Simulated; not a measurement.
The same path of F3GeH + H2O (8 atoms, charge 0, multiplicity 1) was run twice with different band settings. Lost on the way: Ge1–H2, H6–O7. Made: H2–H6.

The calculation used RKS PBE0-D4/def2-SVP.

Relaxed end points:

```xyz
8
Properties=species:S:1:pos:R:3
Ge -0.867 0.140 -0.013
H -1.166 -0.938 1.007
F -0.305 -0.337 -1.580
F -2.390 0.835 -0.439
F -0.025 1.562 0.509
H 1.628 -0.822 -0.507
O 1.353 -0.641 0.402
H 1.773 0.202 0.622
```

```xyz
8
Properties=species:S:1:pos:R:3
Ge -0.221 0.790 -0.183
H -0.698 -2.414 0.015
F -0.269 0.204 -1.786
F -1.702 0.378 0.548
F -0.107 2.494 -0.287
H 0.006 -2.304 0.281
O 1.100 0.151 0.736
H 1.891 0.701 0.676
```

Common settings: movable images 7; climbing image yes; spring 5.0 eV/Å²; optimiser quadratic models (default); start path through a guess of the saddle point; iteration limit 60; end points relaxed.

| run | force threshold |
| --- | --- |
| 1 | 0.03 eV/Å |
| 2 | 0.5 eV/Å |

Problem. What does each run give, and how far can it be trusted?

Solution. Run 1: converged after 23 iterations, highest image 2.023 eV above the first end. A vibrational analysis at the climbing image gives one clearly imaginary mode, 1406i cm⁻¹: a first-order saddle point.
Run 2: converged after 13 iterations, highest image 2.087 eV above the first end. The threshold of 0.5 eV/Å is loose, so the images may lie well off the minimum-energy path. The order of the stationary point at the top wasn't checked.
The orbitals stay closed-shell, which can raise the energy where a bond breaks towards radicals; this wasn't checked here.

Wall times: PBE0-D4/def2-SVP relaxation (8 atoms), 34 s; PBE0-D4/def2-SVP vibrational analysis, 69 s; PBE0-D4/def2-SVP path search (2 runs, 8 atoms), 3.4 to 5.8 min each. They ran on 2 threads of Arm Neoverse V2. Launch command: `dft run input.yaml --threads 2 --pin off --max-ram 3072MiB --backend cpu --events-out ev --progress --plain --runs-dir out`. This isn't a like-for-like benchmark. The hosts were shared, so the times are rough. The program was a development build.
